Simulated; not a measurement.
The nobelium ion No60+, configuration [Kr] 4d6 (the NIST ground configuration).

All-electron calculation, Dirac Kohn-Sham, LB94 model potential, spin-unpolarised, spherical densities, finite nucleus; open shells fill j = l - 1/2 first; Fermi nuclear charge, rms radius 5.9 fm (estimated from 0.836 A^(1/3) + 0.57 fm). Program: a radial shooting solver on a logarithmic mesh with Libxc functionals.

Energy parts (eV):
| part | energy |
|---|---|
| kinetic | 1230359.22 |
| electron-nucleus | -2312638.71 |
| Hartree | 171640.17 |
(The LB94 potential has no energy functional, so no total or exchange-correlation energy is given.)

Orbitals (lengths in bohr, moments of r in powers of bohr; <r^-3> diverges for s and p1/2):
orbital,occ.,eigenvalue (eV),<r^-3>,<r^4>,small-component weight
1s1/2,2,-153347.4,-,1.102e-07,1.63e-01
2s1/2,2,-32616.61,-,0.00001405,3.93e-02
2p1/2,2,-31752.88,-,7.689e-06,3.97e-02
2p3/2,4,-25216.50,52090,0.00001778,3.19e-02
3s1/2,2,-10952.71,-,0.0004792,1.39e-02
3p1/2,2,-10550.84,-,0.0003944,1.39e-02
3p3/2,4,-8971.017,13930,0.0007047,1.17e-02
3d3/2,4,-8347.382,2500,0.0004287,1.16e-02
3d5/2,6,-8046.353,1800,0.0005011,1.10e-02
4s1/2,2,-5041.152,-,0.007264,6.09e-03
4p1/2,2,-4858.241,-,0.006906,6.03e-03
4p3/2,4,-4338.813,4768,0.01075,5.24e-03
4d3/2,4,-4059.273,867.4,0.009424,5.08e-03
4d5/2,2,-3959.391,610.3,0.01050,4.90e-03

The highest occupied level is 4d5/2 at -3959.4 eV. For comparison, the ionisation energy in NIST's Atomic Spectra Database is 3962 eV (theoretical). In exact Kohn-Sham theory the highest level is minus the ionisation energy, but local and semilocal functionals leave it too shallow, through self-interaction and a potential that decays too fast; potentials with the right tail come closer. The density falls to 0.001 e/bohr^3 at r = 0.76 bohr. The electron density at the nucleus is 1.45e+07 e/bohr^3. Summed over all electrons, <r^2> = 1.463 bohr^2, which gives a Langevin (diamagnetic) susceptibility term of -1.16 x 10^-6 cm^3/mol.

Beside tabulated values, note that spin-unpolarised runs miss the spin-polarisation part of the exchange energy of open shells.

Cost: the run behind this needed 0.12 s on one thread (processor not recorded).
